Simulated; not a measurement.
Isomers of C₄H₇Al, relaxed with PBE0-D4/def2-TZVP; electronic energies, one conformer each and not always the lowest. Functionals use def2-TZVPP; CBS adds triple-zeta CCSD(T) − MP2 to the MP2 limit of def2-TZVPP and def2-QZVPP.

Order them by energy at frozen-core CCSD(T)/CBS, lowest first. (An estimate is asked.)
A. `CC1=[C]([AlH2])C1`
B. `C[C]1([AlH2])C=C1`
C. `C[C]1=C[CH2][AlH]1`
D. `C=C[C](=C)[AlH2]`
E. `C#[C][AlH][CH2]C`

C (0.0 kJ/mol), E (21.2 kJ/mol), D (34.6 kJ/mol), A (123.1 kJ/mol), B (198.2 kJ/mol).

How do MP2/CBS(def2), B2PLYP, PBE-D4, PBE0-D4 place them (kJ/mol, against `C[C]1=C[CH2][AlH]1`)? (An estimate is asked.)

Computed: 
```tsv
isomer	MP2/CBS(def2)	B2PLYP	PBE-D4	PBE0-D4
`CC1=[C]([AlH2])C1`	121.3	116.9	118.9	122.4
`C[C]1([AlH2])C=C1`	197.3	200.4	198.9	204.7
`C#[C][AlH][CH2]C`	22.5	18.4	49.9	53.9
`C=C[C](=C)[AlH2]`	47.3	31.3	44.7	52.0
```

Wall-clock times of runs on species here: CCSD(T)/def2-TZVPP single point (5 runs), 75 s to 2.6 min each. They ran on 4 threads of various Arm Neoverse and Intel Xeon processors. Shared hosts; development build.
